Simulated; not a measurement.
Reactions of `[NH]=[Mo](=[NH])([NH2])[Cl]`.

Gas-phase electronic energies from the program, PBE0-D4/def2-TZVP geometries. CBS: MP2 limit from def2 TZ/QZ plus the TZ coupled-cluster correction, frozen cores. This one scheme is used for every species. def2 core potentials past Kr. For Mo outer-core shells are correlated without core-valence functions, which leaves a few kJ/mol of doubt a bond. Each species was taken in one conformer, which may not be the lowest.

| reaction | CCSD/CBS(def2) (kJ/mol) | CCSD(T)/CBS(def2) (kJ/mol) |
| --- | --- | --- |
| `[NH]=[Mo](=[NH])([NH2])[Cl]` + H₂O → `[NH]=[Mo](=[NH])([NH2])[OH]` + HCl | 59 | 61 |
| `[NH]=[Mo](=[NH])([NH2])[Cl]` + CH₃OH → `C[O][Mo](=[NH])(=[NH])[NH2]` + HCl | 51 | 50 |
| `[NH]=[Mo](=[NH])([NH2])[Cl]` + NH₃ → `[NH]=[Mo](=[NH])([NH2])[NH2]` + HCl | 87 | 88 |
| `[NH]=[Mo](=[NH])([NH2])[Cl]` + H–F → `[NH]=[Mo](=[NH])([F])[Cl]` + NH₃ | -42 | -40 |
| `[NH]=[Mo](=[NH])([NH2])[Cl]` + HCl → `[NH]=[Mo](=[NH])([Cl])[Cl]` + NH₃ | -63 | -63 |
| `[NH]=[Mo](=[NH])([NH2])[Cl]` + CH₄ → `[CH3][Mo](=[NH])(=[NH])[Cl]` + NH₃ | 71 | 74 |
| `[NH]=[Mo](=[NH])([NH2])[Cl]` + H₂O → `[NH]=[Mo](=[NH])([OH])[Cl]` + NH₃ | -16 | -15 |
| `[NH]=[Mo](=[NH])([NH2])[Cl]` + H–F → `[NH]=[Mo](=[NH])([NH2])[F]` + HCl | 22 | 25 |

Largest T1 diagnostic: 0.022, for `[NH]=[Mo](=[NH])([NH2])[OH]`.

Wall-clock times of runs on species here: PBE0-D4/def2-TZVP vibrational analysis (14 runs), 0.8 s to 3.1 min each. They ran on 2 to 4 threads of various AMD EPYC, Arm Neoverse and Intel Xeon processors (where recorded). Some shared hosts; development build.
